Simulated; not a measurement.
## Energy profile

The step: CH₆GaNO ([CH3][NH][GaH][OH]) → CH₅N ([CH3][NH2]) + GaHO ([O][GaH]) (still joined by a long Ga–N bond); bonds formed: N2–H5; bonds broken: O4–H5; bonds weakened to dative contacts: Ga1–N2 (atoms numbered as in the saddle structure below).

```json
{"atom": "Ga1", "x (Å)": "-1.0040", "y (Å)": "0.2846", "z (Å)": "1.4756"}
{"atom": "N2", "x (Å)": "0.5216", "y (Å)": "0.1016", "z (Å)": "0.1503"}
{"atom": "C3", "x (Å)": "0.3890", "y (Å)": "-0.5488", "z (Å)": "-1.1465"}
{"atom": "O4", "x (Å)": "-0.8621", "y (Å)": "1.9175", "z (Å)": "0.9450"}
{"atom": "H5", "x (Å)": "0.1017", "y (Å)": "1.2566", "z (Å)": "0.2516"}
{"atom": "H6", "x (Å)": "-1.6278", "y (Å)": "-0.8528", "z (Å)": "2.2996"}
{"atom": "H7", "x (Å)": "1.4563", "y (Å)": "-0.0173", "z (Å)": "0.5235"}
{"atom": "H8", "x (Å)": "1.1508", "y (Å)": "-0.2009", "z (Å)": "-1.8503"}
{"atom": "H9", "x (Å)": "0.4608", "y (Å)": "-1.6382", "z (Å)": "-1.0759"}
{"atom": "H10", "x (Å)": "-0.5863", "y (Å)": "-0.3023", "z (Å)": "-1.5727"}
```

Electronic energies by CCSD(T) at an estimated basis limit (MP2 extrapolated from triple and quadruple zeta, plus CCSD(T) − MP2 in triple zeta), on PBE0-D4/def2-TZVP structures; CH₆GaNO, singlet; no counterpoise correction. Program: an electronic-structure code. Basis: def2-TZVPP and def2-QZVPP. Cores are frozen in the correlated methods. Filled d shells of the heavier atoms are correlated. The def2 sets are not built for correlating such inner shells, so the correlated values are less sure here. Extrapolation: Hartree–Fock as exp(−7.88 √X), correlation as X^−2.97.

Question: Give the profile in kJ/mol, counted from the start structure. (To be estimated.)

Answer: By the calculation:
```csv
point,kJ/mol
start structure,0.0
saddle,188.6
end structure,145.8
"separated: GaHO (linked as [O][GaH]; Ga1, O4, H6; singlet) + CH₅N (linked as [CH3][NH2]; N2, C3, H5, H7, H8, H9, H10; singlet)",235.8
```

T1 diagnostic: at most 0.028. The T1 diagnostic is large here, which may signal multireference character or strong orbital relaxation, so CCSD(T) is less sure.

For scale, one of the runs: CCSD(T)/def2-TZVPP, 225 basis functions, launched by `dft run in.yaml --threads 4 --pin off --events-out ev --progress --plain --max-ram 9574MiB`. Hardware: 4 CPU threads of an Intel Xeon, shared host. Wall time 3.9 min; peak host memory 3.8 GiB.
